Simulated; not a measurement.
Reactions of C2H7BSeSi (`BC=C[Se][SiH3]`).

Gas-phase electronic energies from the program, PBE0-D4/def2-TZVP geometries. CCSD(T)/CBS adds triple-zeta CCSD(T) − MP2 to the extrapolated MP2 energy (def2 sets, frozen cores). This one scheme is used for every species. Double bonds are as drawn, so ΔE can hold a change between cis and trans. DFT in def2-TZVPP. For Ga, Se outer-core shells are correlated without core-valence functions, which leaves a few kJ/mol of doubt a bond. Scalar relativity is left out up to krypton. Each species was taken in one conformer, which may not be the lowest.

```tsv
reaction	MP2/CBS(def2) (kJ/mol)	CCSD/CBS(def2) (kJ/mol)	r2SCAN-D4 (kJ/mol)
`B/C=C/[Se][SiH3]` + `B[Se]C` → `C[Se][Se][SiH3]` + `B/C=C/B`	49	40	56
`B/C=C/[Se][SiH3]` + `[SiH3][GaH][Cl]` → `[SiH3][Se][GaH][Cl]` + `B/C=C/[SiH3]`	-121	-120	-102
`B/C=C/[Se][SiH3]` + acetylene → `C#C[Se][SiH3]` + `BC=C`	13	10	18
`B/C=C/[Se][SiH3]` + `F[CH2][AlH2]` → `[AlH2][Se][SiH3]` + `B/C=C/CF`	-170	-174	-166
`B/C=C/[Se][SiH3]` + ethane → `B/C=C/CC` + `[SiH3][SeH]`	1	-8	3
`B/C=C/[Se][SiH3]` + `BN` → `NB[Se][SiH3]` + `BC=C`	-85	-90	-79
```

Give the CCSD(T)/CBS values in the same order. (Best estimate.)

The program gave: 45, -117, 13, -170, -4, -87 kJ/mol.

Largest T1 diagnostic: 0.013, for `C#C`.

Wall times of runs on species here: PBE0-D4/def2-TZVP vibrational analysis (14 runs), 6 s to 3.3 min each. They ran on 2 to 4 threads of various AMD EPYC and Arm Neoverse processors (where recorded), plus one NVIDIA H100 GPU for one of the runs. Some shared hosts and GPUs; development build.
